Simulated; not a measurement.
Computed with an electronic-structure code on PBE0-D4/def2-TZVP structures; ΔE is electronic, products minus reactants. CBS: MP2 limit from def2 TZ/QZ plus the TZ coupled-cluster correction, frozen cores. DFT in def2-TZVPP. Elements past krypton have def2 core potentials. For Se, Sn outer-core shells are correlated without core-valence functions, which leaves a few kJ/mol of doubt a bond. Scalar relativity is left out up to krypton.

`C#[C][SnH]([Cl])[Cl]` + `C[SeH]` → `C#C[Se]C` + `[Cl][SnH2][Cl]`  (substitution at a C–Sn bond)

CCSD(T)/CBS gives +0.48 eV.

Problem. Another level gave +0.20 eV. Which?
A. r2SCAN-D4/def2-TZVPP
B. HF/def2-TZVPP
C. revPBE/def2-TZVPP
D. LDA (SPW92)/def2-TZVPP

Solution. D. LDA (SPW92) 0.20, r2SCAN-D4 0.34, HF/def2-TZVPP 0.50, revPBE 0.29 eV.

Largest T1 diagnostic among the species: 0.012.

Leaving LDA and LC-ωPBE aside and taking each functional with its dispersion term where it has one, the values, not all of them listed here, spread over 0.14 eV, from revPBE-D4 to BHLYP-D4. LDA lies −0.07 eV from PBE without D4. From BLYP to BHLYP (50 % exact exchange), in def2-TZVPP and without D4, ΔE moves by +0.09 eV.

CCSD(T)/CBS has its own doubt, a few kJ/mol and more with outer-core shells, so smaller differences from it don't rank the levels.

Wall times of runs on species here (5 to 8 atoms): revPBE-D4/def2-TZVPP single point (4 runs), 1.3 to 2.4 s each; PBE0-D4/def2-TZVP vibrational analysis (4 runs), 22 s to 2.3 min each. They ran on 2 to 4 threads of Arm Neoverse V1 or Arm Neoverse V2 (where recorded). Some hosts were shared, and the program was a development build.
